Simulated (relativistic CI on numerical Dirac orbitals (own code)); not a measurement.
Computed by Dirac-Coulomb-Breit CI, KLI orbitals optimised for each configuration, QED by a radiative potential, unscaled Slater integrals (own radial code, finite nucleus).

The strongest absorption lines from the ground level of an ion, among the configurations computed and to levels below about 573 eV (vacuum wavelength in Å, gf): 21.635 (0.25), 22.088 (0.11), 22.704 (0.014), 23.040 (9.1), 24.128 (0.0074), 24.151 (3.9), 24.466 (0.041), 24.596 (0.24).

(1) Which ion is it?
A. Cn⁵³⁺
B. Cn⁵⁵⁺
C. Ts⁶⁰⁺
D. Cn⁵⁷⁺

Results:

(1) B. Cn⁵⁵⁺ has 57 electrons and the ground level 4s2 4p6 4d10 4f11 4I°_15/2; the strongest line goes to 4s2 4p6 4d9 4f12 4H_13/2. The pattern of lines fixes the number of electrons, and along that sequence the line energies rise steadily with the charge (about as its square where n changes within one kind of shell, about linearly where n is kept but much faster in heavy ions where fine structure, which grows about as Z⁴, sets the gap, and irregularly where shells cross), which fixes Z. Configurations outside the model, such as inner-shell arrays, can give stronger lines. At this charge energies of transitions that change n are usually good to better than 1 %, and those within a shell (Δn = 0) to a few per cent.

LS names give the leading component of a level, which can be under half, so a name can repeat, a term be missing and a line seem to break the LS rules.

Run time: the run behind this took 1.3 s on one thread (processor not recorded).
